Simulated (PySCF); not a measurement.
Input of a run (PBE0-D3(BJ)/def2-SVP geometry optimisation, gas phase, def2 core potentials past Kr (PySCF 2.14.0)), started from GFN2-xTB:
```
{"job": {"xc": "PBE0", "basis": "def2-SVP", "d3": "d3bj", "grid": 1, "maxiter": 30, "shake": 0.03, "kind": "geom"}, "charge": 0, "multiplicity": 1}
Nb     0.067240    -0.068510    -1.562610
N     -0.018120    -0.014720     0.186600
C     -0.067120    -0.014480     1.572840
H      0.479140     0.952790     1.966900
H     -1.037700    -0.171230     1.935190
H      0.613500    -0.808170     1.963360
F      1.827320     0.009210    -2.035030
F     -0.846010     1.574100    -2.056410
F     -0.885490    -1.528440    -1.996490
```

Output (energies in Eh, forces in Eh/bohr):
```
step   0  E = -450.67913070  max force = 0.077379
step   1  E = -450.69492411  max force = 0.017988
step   2  E = -450.69629295  max force = 0.005472
step   3  E = -450.69651962  max force = 0.003212
step   4  E = -450.69658839  max force = 0.001211
step   5  E = -450.69662101  max force = 0.000565
step   6  E = -450.69665755  max force = 0.001437
step   7  E = -450.69669099  max force = 0.001730
step   8  E = -450.69671755  max force = 0.001978
step   9  E = -450.69674728  max force = 0.000894
step  10  E = -450.69677465  max force = 0.001146
step  11  E = -450.69680254  max force = 0.001775
step  12  E = -450.69683215  max force = 0.000616
step  13  E = -450.69689104  max force = 0.001556
step  14  E = -450.69690847  max force = 0.000827
step  15  E = -450.69694494  max force = 0.000704
step  16  E = -450.69695968  max force = 0.000685
step  17  E = -450.69696874  max force = 0.000248
optimisation converged
```

Question: Summarise the run.

Answer: The energy falls by 0.485 eV over 18 energy and gradient evaluations, the largest force component goes from 0.0774 to 2.5e-04 Eh/bohr, and the atoms move by 0.077 Å rms after alignment. Among the bonds, Nb1–F9 and C3–H4 change most and about equally (-0.076 to +0.075 Å). Bonds longer at the end by more than 0.005 Å: 4 of 8; shorter: 4. Among the angles that change most is H4–C3–H5, from 115.9° to 108.0°. The energy never rose by more than 1e-6 Eh on the way. The first step brought 89 % of the lowering.

Question: What are the final bond lengths?

Answer: Nb1–N2 1.730 Å, Nb1–F7 1.871 Å, Nb1–F8 1.871 Å, Nb1–F9 1.871 Å, N2–C3 1.418 Å, C3–H4 1.103 Å, C3–H5 1.103 Å, C3–H6 1.103 Å. Numbering counts from 1 in the input's order; the species is Nb(NMe)F3, `C[N]=[Nb]([F])([F])[F]`.

The run used 116 basis functions and 132 SCF cycles in all.

No PBE0-D3(BJ)/def2-SVP frequencies stand behind this structure, so it isn't proved a minimum.

The PBE0-D3(BJ)/def2-SVP geometry optimisation behind this (9 atoms in its input) took 2 min of wall time on one thread of Arm Neoverse V1, with a peak memory of 0.47 GiB. The host was shared, so the time is rough.
